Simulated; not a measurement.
Starting geometry of a relaxation: ScH2, start shape: linear.

```xyz
3

Sc     0.0000     0.0000     0.0000
H      0.0000     0.0000     1.9438
H      0.0000     0.0000    -1.9438
```
Charge 0, spin multiplicity 2.

Task: Does this structure survive relaxation with frozen-core MP2/def2-TZVP, unrestricted as run, and what comes out?

Result: After 4 energy evaluations the energy has fallen by 0.02 kcal/mol and the intended bonds are there, in a shape that is linear. The end point (D∞h): saddle of order 2, 140i, 140i cm⁻¹. The lowest imaginary mode moves mainly H2, H3. The symmetry of the start probably held the run here.
Pushed off the saddle, the structure relaxes by a further 8.62 kcal/mol and now the bonds are those of the previous point, in a shape that is bent, 128° (now against before: H–Sc 1.81 against 1.93 Å; sorted bond angles differing by up to 52°, perhaps another electronic state). The end point (C2v): minimum.

Final geometry:
Bond lengths (Å): Sc1–H2 1.809, Sc1–H3 1.809; angles (°): H2–Sc1–H3 128.4.

At the end point <S²> of the reference = 0.76. Frozen core orbitals: 5, fewer than the noble-gas cores hold. The multiplicity was held at 2; other spin states were not compared, and one may lie lower. Bonds are judged by distance (1.2 times the sum of covalent radii, 1.32 for bridging hydrogen, 1.5 where pieces are held stiffly; atoms across a flat four-ring of two O, N, S or halogen bridges, and doubly bridged s-block atoms, are not joined).
